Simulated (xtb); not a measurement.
CH3Se2, charge -1, singlet, from a rough starting geometry (a state made from the parent by changing its charge); GFN2-xTB (xtb).

Input for xtb:
```
$ xtb mol.xyz --gfn 2 --chrg -1 --opt vtight --json

# file mol.xyz
6

C     -0.63943424    -0.03988577    -0.00499777
Se     0.87366921     1.22339359     0.00859429
Se     2.54259115    -0.30633711    -0.03347321
H     -0.70138178    -0.47483691     1.03549621
H     -1.56489348     0.54836283    -0.19082816
H     -0.53759171    -0.84780236    -0.71863151
```

**Question.** Predict the main parts of the log of this xtb run.

**Answer.** 
```
   ID    Z sym.   atoms
    1    6 C      1
    2   34 Se     2, 3
    3    1 H      4-6

           -------------------------------------------------
          |                Calculation Setup                |
           -------------------------------------------------

           -------------------------------------------------
          |                 G F N 2 - x T B                 |
           -------------------------------------------------

          ...................................................
          :                      SETUP                      :
          :.................................................:
          :  # basis functions                  27          :
          :  # atomic orbitals                  25          :
          :  # shells                           11          :
          :  # electrons                        20          :
          :  max. iterations                   250          :
          :  Hamiltonian                  GFN2-xTB          :
          :  restarted?                      false          :
          :  GBSA solvation                  false          :
          :  PC potential                    false          :
          :  electronic temp.          300.0000000     K    :
          :  accuracy                    1.0000000          :
          :  -> integral cutoff          0.2500000E+02      :
          :  -> integral neglect         0.1000000E-07      :
          :  -> SCF convergence          0.1000000E-05 Eh   :
          :  -> wf. convergence          0.1000000E-03 e    :
          :  Broyden damping             0.4000000          :
          :  net charge                         -1          :
          :  unpaired electrons                  0          :
          ...................................................

 iter      E             dE          RMSdq      gap      omega  full diag
   1    -10.2331126 -0.102331E+02  0.850E+00    3.15       0.0  T
   2    -10.3343819 -0.101269E+00  0.838E+00    2.95       1.0  T
   3    -10.3468225 -0.124406E-01  0.515E+00    2.96       1.0  T
   4    -10.3484862 -0.166375E-02  0.777E-01    2.84       1.0  T
   5    -10.3485647 -0.784803E-04  0.390E-01    2.85       1.0  T
   6    -10.3486140 -0.492941E-04  0.231E-01    2.84       1.0  T
   7    -10.3486331 -0.191105E-04  0.522E-02    2.85       1.0  T
   8    -10.3486340 -0.900358E-06  0.191E-02    2.85       2.1  T
   9    -10.3486341 -0.738250E-07  0.771E-03    2.85       5.3  T
  10    -10.3486341 -0.279623E-07  0.182E-03    2.85      22.5  T
  11    -10.3486341 -0.119394E-08  0.811E-04    2.85      50.3  T
  12    -10.3486341 -0.161524E-09  0.221E-04    2.85     184.4  T

   *** convergence criteria satisfied after 12 iterations ***

         :::::::::::::::::::::::::::::::::::::::::::::::::::::
         ::                     SUMMARY                     ::
         :::::::::::::::::::::::::::::::::::::::::::::::::::::
         :: total energy             -10.296568849675 Eh    ::
         :: gradient norm              0.039844641034 Eh/a0 ::
         :: HOMO-LUMO gap              2.850505890380 eV    ::
         ::.................................................::
         :: SCC energy               -10.348633854306 Eh    ::
         :: -> isotropic ES            0.103484233379 Eh    ::
         :: -> anisotropic ES          0.000341584845 Eh    ::
         :: -> anisotropic XC          0.004812009070 Eh    ::
         :: -> dispersion             -0.003877151981 Eh    ::
         :: repulsion energy           0.052065004631 Eh    ::
         :: add. restraining           0.000000000000 Eh    ::
         :: total charge              -1.000000000000 e     ::
         :::::::::::::::::::::::::::::::::::::::::::::::::::::

      -----------------------------------------------------------
     |                   =====================                   |
     |                        A N C O P T                        |
     |                   =====================                   |
     |               Approximate Normal Coordinate               |
     |                Rational Function Optimizer                |
      -----------------------------------------------------------
      -----------------------------------------------------------
     |                   =====================                   |
     |                        A N C O P T                        |
     |                   =====================                   |
     |               Approximate Normal Coordinate               |
     |                Rational Function Optimizer                |
      -----------------------------------------------------------

          ...................................................
          :                      SETUP                      :
          :.................................................:
          :   optimization level         verytight          :
          :   max. optcycles                   200          :
          :   ANC micro-cycles                  20          :
          :   degrees of freedom                12          :
          :.................................................:
          :   RF solver                   davidson          :
          :   write xtbopt.log                true          :
          :   linear?                        false          :
          :   energy convergence         0.1000000E-06 Eh   :
          :   grad. convergence          0.2000000E-03 Eh/α :
          :   maxmium RF displ.          1.0000000          :
          :   Hlow (freq-cutoff)         0.1000000E-01      :
          :   Hmax (freq-cutoff)         5.0000000          :
          :   S6 in model hess.         20.0000000          :
          ...................................................

generating ANC from exact Hessian ...
Using Lindh-Hessian (1995)
 Shifting diagonal of input Hessian by    8.8309737288732593E-003
 Lowest  eigenvalues of input Hessian
[...]
 * total energy  :   -10.2989852 Eh     change       -0.1468384E-04 Eh
 * total energy  :   -10.2989993 Eh     change       -0.1407145E-04 Eh
 * total energy  :   -10.2990133 Eh     change       -0.1405325E-04 Eh
 * total energy  :   -10.2990235 Eh     change       -0.1016120E-04 Eh
 * total energy  :   -10.2990305 Eh     change       -0.7021908E-05 Eh
 * total energy  :   -10.2990354 Eh     change       -0.4867607E-05 Eh
 * total energy  :   -10.2990387 Eh     change       -0.3341993E-05 Eh
 * total energy  :   -10.2990411 Eh     change       -0.2373491E-05 Eh
 * total energy  :   -10.2990428 Eh     change       -0.1722501E-05 Eh
 * total energy  :   -10.2990438 Eh     change       -0.9671291E-06 Eh
 * total energy  :   -10.2990444 Eh     change       -0.6054082E-06 Eh
 * total energy  :   -10.2990446 Eh     change       -0.1858097E-06 Eh
 * total energy  :   -10.2990446 Eh     change       -0.4488830E-07 Eh
   *** GEOMETRY OPTIMIZATION CONVERGED AFTER 18 ITERATIONS ***
[...]
          :  Broyden damping             0.4000000          :
          :  net charge                         -1          :
          :  unpaired electrons                  0          :
          ...................................................

 iter      E             dE          RMSdq      gap      omega  full diag
   1    -10.3573333 -0.103573E+02  0.414E-05    2.84       0.0  T
   2    -10.3573333 -0.568434E-13  0.263E-05    2.84    1550.1  T
   3    -10.3573333 -0.390799E-13  0.648E-06    2.84    6298.2  T

   *** convergence criteria satisfied after 3 iterations ***

         :::::::::::::::::::::::::::::::::::::::::::::::::::::
         ::                     SUMMARY                     ::
         :::::::::::::::::::::::::::::::::::::::::::::::::::::
         :: total energy             -10.299044598281 Eh    ::
         :: gradient norm              0.000011028908 Eh/a0 ::
         :: HOMO-LUMO gap              2.839657554971 eV    ::
         ::.................................................::
         :: SCC energy               -10.357333069885 Eh    ::
         :: -> isotropic ES            0.104368707578 Eh    ::
         :: -> anisotropic ES          0.000227131591 Eh    ::
         :: -> anisotropic XC          0.004843174231 Eh    ::
         :: -> dispersion             -0.003844175759 Eh    ::
         :: repulsion energy           0.058288471604 Eh    ::
         :: add. restraining           0.000000000000 Eh    ::
         :: total charge              -1.000000000000 e     ::
         :::::::::::::::::::::::::::::::::::::::::::::::::::::

           -------------------------------------------------
          |                Property Printout                |
           -------------------------------------------------

    * Orbital Energies and Occupations

         #    Occupation            Energy/Eh            Energy/eV
      -------------------------------------------------------------
         1        2.0000           -0.5828054             -15.8589
         2        2.0000           -0.5273649             -14.3503
         3        2.0000           -0.4598619             -12.5135
         4        2.0000           -0.3603065              -9.8044
         5        2.0000           -0.3561721              -9.6919
         6        2.0000           -0.3027849              -8.2392
         7        2.0000           -0.2488893              -6.7726
         8        2.0000           -0.2205535              -6.0016
         9        2.0000           -0.1851862              -5.0392
        10        2.0000           -0.1682475              -4.5782 (HOMO)
        11                         -0.0638920              -1.7386 (LUMO)
        12                         -0.0364804              -0.9927
        13                          0.1731056               4.7104
        14                          0.1891735               5.1477
        15                          0.1976367               5.3780
        16                          0.2060301               5.6064
        17                          0.2117995               5.7634
        18                          0.2400958               6.5333
        19                          0.2960044               8.0547
        20                          0.3549833               9.6596
        21                          0.3646300               9.9221
       ...                                ...                  ...
        25                          1.0759329              29.2776
      -------------------------------------------------------------
                  HL-Gap            0.1043555 Eh            2.8397 eV
             Fermi-level           -0.1160698 Eh           -3.1584 eV

     #   Z          covCN         q      C6AA      α(0)
     1   6 C        3.740    -0.020    21.012     6.540
     2  34 Se       1.937    -0.318   246.665    27.367
     3  34 Se       0.971    -0.733   251.974    27.818
     4   1 H        0.925     0.033     2.545     2.495
     5   1 H        0.925     0.006     2.960     2.691
     6   1 H        0.925     0.033     2.544     2.494

 Mol. C6AA /au·bohr⁶  :       1680.182392
 Mol. C8AA /au·bohr⁸  :      94642.448766
 Mol. α(0) /au        :         69.405149

Wiberg/Mayer (AO) data.
largest (>0.10) Wiberg bond orders for each atom

 ---------------------------------------------------------------------------
     #   Z sym  total        # sym  WBO       # sym  WBO       # sym  WBO
 ---------------------------------------------------------------------------
     1   6 C    3.993 --     2 Se   1.038     5 H    0.977     4 H    0.972
                             6 H    0.972
     2  34 Se   2.503 --     3 Se   1.399     1 C    1.038
     3  34 Se   1.441 --     2 Se   1.399
     4   1 H    0.999 --     1 C    0.972
     5   1 H    1.000 --     1 C    0.977
     6   1 H    0.999 --     1 C    0.972
 ---------------------------------------------------------------------------

Topologies differ in total number of bonds
Writing topology from bond orders to xtbtopo.mol

molecular dipole:
                 x           y           z       tot (Debye)
 q only:       -4.171      -0.371       0.062
   full:       -4.941      -0.169       0.051      12.567
molecular quadrupole (traceless):
                xx          xy          yy          xz          yz          zz
 q only:      -17.470       1.456       7.288       0.002       0.278      10.182
  q+dip:      -22.660       3.542       8.780      -0.143       0.502      13.880
   full:      -21.343       3.438       9.055      -0.171       0.298      12.288

optimized geometry written to: xtbopt.xyz

           -------------------------------------------------
          | TOTAL ENERGY              -10.299044598281 Eh   |
          | GRADIENT NORM               0.000011028908 Eh/α |
          | HOMO-LUMO GAP               2.839657554971 eV   |
           -------------------------------------------------

normal termination of xtb
```
